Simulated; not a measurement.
Consider the redistribution: `C[O][Hf]([NH2])([OH])[OH]` + `CBC[SeH]` → `C[O][Hf]([OH])([OH])[SeH]` + `CBCN`.

Computed with an electronic-structure code on PBE0-D4/def2-TZVP structures; ΔE is electronic, products minus reactants. CBS: MP2 limit from def2 TZ/QZ plus the TZ coupled-cluster correction, frozen cores. Functionals use def2-TZVPP. def2 core potentials past Kr. For Hf, Se outer-core shells are correlated without core-valence functions, which leaves a few kJ/mol of doubt a bond. Scalar relativity is left out up to krypton. One conformer a species, not always the lowest. Close contacts that the SMILES don't draw, and that count in the energies: Se···B 2.35 Å in `CBC[SeH]`.

| level | ΔE (kJ/mol) |
| --- | --- |
| r2SCAN-D4 | 10.8 |
| B97M-V | 6.1 |
| PBE-QIDH | 7.2 |
| HF/def2-SVP | -32.4 |
| MP2/def2-SVP | 3.6 |
| MP2/def2-TZVPP | 19.4 |
| SCS-MP2/def2-TZVPP | 14.4 |
| HF/CBS(def2) | -25.8 |

What does CCSD(T)/CBS give? (An estimate is asked.)

The calculation gave: +11.6 kJ/mol. The listed levels differ from it by -0.8, -5.5, -4.4, -44.0, -8.0, 7.8, 2.8, -37.4 kJ/mol.

Largest T1 diagnostic among the species: 0.015.

From r2SCAN to r2SCAN0 (25 % exact exchange), in def2-TZVPP and without D4, ΔE moves by −5.6 kJ/mol. The D4 term adds +5.5 kJ/mol with B3LYP and +2.6 kJ/mol with PBE0; it sums over pairs of atoms, weighted by their polarisabilities, and B3LYP, whose exchange is more repulsive, gets the larger term. Leaving LDA and LC-ωPBE aside and taking each functional with its dispersion term where it has one, the values, not all of them listed here, spread over 23.0 kJ/mol, from BHLYP-D4 to revPBE-D4.

B3LYP here is the variant with VWN-RPA as its local correlation; programs differ in this.

CCSD(T)/CBS has its own doubt, a few kJ/mol and more with outer-core shells, so smaller differences from it don't rank the levels.

Wall times of runs on species here (11 to 13 atoms): revPBE-D4/def2-TZVPP single point (4 runs), 1.8 to 7.5 s each on 2 to 4 threads, plus one NVIDIA H100 GPU for one of the runs; PBE0-D4/def2-TZVP vibrational analysis (4 runs), 2 to 3.1 min each on 2 to 4 threads, plus one NVIDIA H100 GPU for 2 of the runs. They ran on Arm Neoverse V1 or Arm Neoverse V2 (where recorded). Some hosts and some GPUs were shared, and the program was a development build.
